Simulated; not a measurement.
## Molecular dynamics of C2H5NOSi

input.yaml

```yaml
crystal:
  periodic: [false, false, false]
  atoms:
    - { symbol: "N", position_ang: [-1.955209, -0.486148, -0.168333] }
    - { symbol: C, position_ang: [-0.683806, -0.205247, -0.080376] }
    - { symbol: C, position_ang: [0.155007, 0.92622, 0.621691] }
    - { symbol: O, position_ang: [1.526283, 0.489364, 0.220716] }
    - { symbol: Si, position_ang: [0.948322, -0.901782, -0.684576] }
    - { symbol: H, position_ang: [-2.490508, 0.269284, 0.390103] }
    - { symbol: H, position_ang: [0.03253, 0.943333, 1.730775] }
    - { symbol: H, position_ang: [-0.082431, 1.948192, 0.241186] }
    - { symbol: H, position_ang: [1.392919, -2.181507, -0.161747] }
    - { symbol: H, position_ang: [1.239995, -0.852909, -2.106339] }
magnetization:
  spin_polarized: true
basis:
  gaussian: { orbitals: STO-3G }
hamiltonian:
  xc: b3lyp
  dispersion: d4
md:
  timestep: 1.0
  n_steps: 367
  ensemble: nve
  temperature: 100.0
  initial_velocities: maxwell_boltzmann
  seed: 919581
  masses: [{ species: H, mass: 10.0 }]
```

Command:

```bash
$ dft run input.yaml --threads 1 --pin off --max-ram 2048MiB --backend cpu --events-out ev --progress --plain --runs-dir out
```

It starts from a relaxed structure.

Output, in part (step lines, the closing report, with atoms numbered from 0):

```
md step     0: t =     0.00 fs  T =   100.0 K  F+E_penalty+E_count = -13403.99250701 eV  E_kin = 0.103408 eV  conserved = -13403.88909901 eV  (28 SCF iters)
md step     1: t =     1.00 fs  T =    97.7 K  F+E_penalty+E_count = -13403.99013480 eV  E_kin = 0.101080 eV  conserved = -13403.88905515 eV  (26 SCF iters)
md step     2: t =     2.00 fs  T =    91.6 K  F+E_penalty+E_count = -13403.98365488 eV  E_kin = 0.094716 eV  conserved = -13403.88893924 eV  (25 SCF iters)
md step     3: t =     3.00 fs  T =    83.3 K  F+E_penalty+E_count = -13403.97488083 eV  E_kin = 0.086090 eV  conserved = -13403.88879114 eV  (25 SCF iters)
md step     4: t =     4.00 fs  T =    74.9 K  F+E_penalty+E_count = -13403.96612955 eV  E_kin = 0.077469 eV  conserved = -13403.88866080 eV  (25 SCF iters)
md step     5: t =     5.00 fs  T =    68.5 K  F+E_penalty+E_count = -13403.95944053 eV  E_kin = 0.070850 eV  conserved = -13403.88859046 eV  (25 SCF iters)
md step     6: t =     6.00 fs  T =    65.1 K  F+E_penalty+E_count = -13403.95591630 eV  E_kin = 0.067316 eV  conserved = -13403.88859999 eV  (25 SCF iters)
md step     7: t =     7.00 fs  T =    64.5 K  F+E_penalty+E_count = -13403.95541337 eV  E_kin = 0.066733 eV  conserved = -13403.88868003 eV  (26 SCF iters)
[... lines left out ...]
md step   364: t =   364.00 fs  T =    54.8 K  F+E_penalty+E_count = -13403.94551911 eV  E_kin = 0.056682 eV  conserved = -13403.88883682 eV  (26 SCF iters)
md step   365: t =   365.00 fs  T =    56.7 K  F+E_penalty+E_count = -13403.94745714 eV  E_kin = 0.058595 eV  conserved = -13403.88886197 eV  (26 SCF iters)
md step   366: t =   366.00 fs  T =    57.5 K  F+E_penalty+E_count = -13403.94830868 eV  E_kin = 0.059427 eV  conserved = -13403.88888147 eV  (26 SCF iters)
md step   367: t =   367.00 fs  T =    56.9 K  F+E_penalty+E_count = -13403.94776394 eV  E_kin = 0.058887 eV  conserved = -13403.88887697 eV  (29 SCF iters)
Total energy: -13403.94794137 eV, -492.5860013231 hartree
Atom 0 at    -1.949289    -0.517843    -0.133714 Å, force    -0.398698     0.281553     0.101213 eV/Å
Atom 1 at    -0.688367    -0.205882    -0.062662 Å, force     0.420503    -0.174475    -0.174527 eV/Å
Atom 2 at     0.151278     0.940295     0.604261 Å, force    -0.086965     0.560252     0.541679 eV/Å
Atom 3 at     1.519739     0.487400     0.238703 Å, force     0.110703    -0.472927     0.029513 eV/Å
Atom 4 at     0.941036    -0.918926    -0.665253 Å, force     0.232367     0.090707     0.017779 eV/Å
Atom 5 at    -2.486867     0.267062     0.388879 Å, force    -0.040413    -0.199335    -0.024749 eV/Å
Atom 6 at     0.013154     1.012910     1.726948 Å, force     0.037921    -0.102951    -0.581082 eV/Å
Atom 7 at    -0.051104     1.963634     0.184244 Å, force    -0.093238    -0.290890     0.083453 eV/Å
Atom 8 at     1.375088    -2.260240    -0.271303 Å, force    -0.063124     0.336056     0.173996 eV/Å
Atom 9 at     1.274831    -0.777430    -2.066667 Å, force    -0.119056    -0.027989    -0.167276 eV/Å
Dipole moment:     0.033494     0.070500     0.053837 e Å
```

The steps, from the saved trajectory:

```tsv
time (fs)	T (K)	potential energy less start (eV)	conserved less start (meV/atom)
0.0	100	0.000	0.00
12.0	59	0.043	0.02
24.0	42	0.060	0.03
36.0	52	0.050	0.01
48.0	60	0.041	0.02
60.0	61	0.040	0.03
72.0	60	0.042	0.02
84.0	46	0.056	0.02
96.0	41	0.061	0.03
108.0	53	0.049	0.03
120.0	62	0.040	0.02
132.0	66	0.036	0.03
144.0	40	0.062	0.04
156.0	39	0.063	0.02
168.0	32	0.070	0.04
180.0	47	0.055	0.04
192.0	54	0.047	0.03
204.0	44	0.058	0.04
216.0	33	0.070	0.05
228.0	40	0.063	0.04
240.0	55	0.047	0.03
252.0	55	0.047	0.05
264.0	45	0.057	0.05
276.0	44	0.058	0.03
288.0	39	0.063	0.05
300.0	28	0.075	0.05
312.0	49	0.054	0.03
324.0	59	0.043	0.04
336.0	49	0.053	0.05
348.0	39	0.064	0.04
360.0	43	0.060	0.03
```

The run went to its last step. The conserved energy stayed within 0.057 meV per atom of its start (net change 0.022 meV per atom), so the integration is sound. The temperature averaged 0.51 of the 100 K drawn at the start: a run that starts near a minimum puts about half its kinetic energy into the potential. A run of 0.37 ps of so small a system gives no equilibrium averages. Limits of this set-up: minimal basis.

The same pairs are bonded in the first frame and the last. Pairs count as bonded within 1.25 times the sum of covalent radii (0.12 Å more for H–H).

Last frame:

```xyz
10
Properties=species:S:1:pos:R:3
N -1.949 -0.518 -0.134
C -0.688 -0.206 -0.063
C 0.151 0.940 0.604
O 1.520 0.487 0.239
Si 0.941 -0.919 -0.665
H -2.487 0.267 0.389
H 0.013 1.013 1.727
H -0.051 1.964 0.184
H 1.375 -2.260 -0.271
H 1.275 -0.777 -2.067
```

Run time: 15 min on 1 thread of Arm Neoverse V2 (shared host), peak memory 0.12 GiB.
